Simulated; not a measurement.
All-electron atom: Cu+ in [Ar] 3d10.

Method: non-relativistic Kohn-Sham, XLYP, spin-polarised, spherical densities, point nucleus; computed with a radial shooting solver on a logarithmic mesh with Libxc functionals.

Energy parts (eV):
total: -44643.374
kinetic: 44613.468
electron-nucleus: -106609.158
Hartree: 19185.780
exchange-correlation: -1833.464

Orbitals (lengths in bohr, moments of r in powers of bohr; r(90%) holds 90 % of the orbital's charge):
orbital  occ.  eigenvalue (eV)  r(90%)
1s          2        -8759.195  0.0942
2s          2        -1048.720   0.369
2p          6        -920.6766   0.339
3s          2        -119.4673    1.09
3p          6         -79.7130    1.17
3d         10         -13.8596    1.83
4s          0         -11.8977    4.01
4p          0          -6.8031    5.27

The highest occupied level is 3d at -13.860 eV. The density falls to 0.001 e/bohr^3 at r = 3.33 bohr.

Time and hardware: the calculation behind this took 0.17 s (wall time) on one thread (processor not recorded).
